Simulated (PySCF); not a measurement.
**Exercise with solution: entropy of an ideal gas**

B(F)(Cl)2(NH3) (BCl2FH3N), SMILES FB(Cl)Cl.N (of its parts, which are bonded in the computed structure), neutral, multiplicity 1.

The structure is a stationary point at TPSSh-D3(BJ)/def2-SVP.

TPSSh-D3(BJ)/def2-SVP run with PySCF 2.14.0 gives the harmonic wavenumbers 142, 209, 229, 299, 342, 373, 514, 689, 737, 860, 972, 1198, 1334, 1610, 1620, 3412, 3532, 3547 cm⁻¹ and the rotational temperatures 0.1678, 0.1072, 0.0928 K. The molar mass is 117.74 g/mol, the symmetry number 1, the spin multiplicity 1.

Question: Work out the entropy at 298.15 K and 1 atm in the rigid-rotor, harmonic-oscillator model.

Answer: 
Translation (Sackur–Tetrode at 1 atm): S = R[1.5 ln M + 2.5 ln T − 1.16487] = 168.2 J/(mol K).
Rotation: q = (√π/σ) T^1.5/√(θA θB θC) = 223000, S = R[ln q + 3/2] = 114.9 J/(mol K).
Vibration: with u = 1.4388 ν/T, each mode gives R[u/(e^u − 1) − ln(1 − e^−u)]:
| ν (cm⁻¹) | modes | u | S (J/(mol K)) |
|---|---|---|---|
| 142 | 1 | 0.69 | 11.62 |
| 209 | 1 | 1.01 | 8.59 |
| 229 | 1 | 1.11 | 7.89 |
| 299 | 1 | 1.44 | 5.95 |
| 342 | 1 | 1.65 | 5.03 |
| 373 | 1 | 1.80 | 4.47 |
| 514 | 1 | 2.48 | 2.61 |
| 689 | 1 | 3.32 | 1.34 |
| 737 | 1 | 3.56 | 1.11 |
| 860 | 1 | 4.15 | 0.68 |
| 972 | 1 | 4.69 | 0.44 |
| 1198 | 1 | 5.78 | 0.17 |
| 1334 | 1 | 6.44 | 0.10 |
| 1610 | 1 | 7.77 | 0.03 |
| 1620 | 1 | 7.82 | 0.03 |
The stiffer modes add less than 0.005 each. Sum 50.1 J/(mol K).
Spin: R ln 1 = 0.0 J/(mol K).
Total 333.2 J/(mol K); the program's own thermochemistry gives 333.2. Translation makes up 50 % and vibration 15 %. Anharmonicity, hindered rotation and orbital degeneracy are left out.
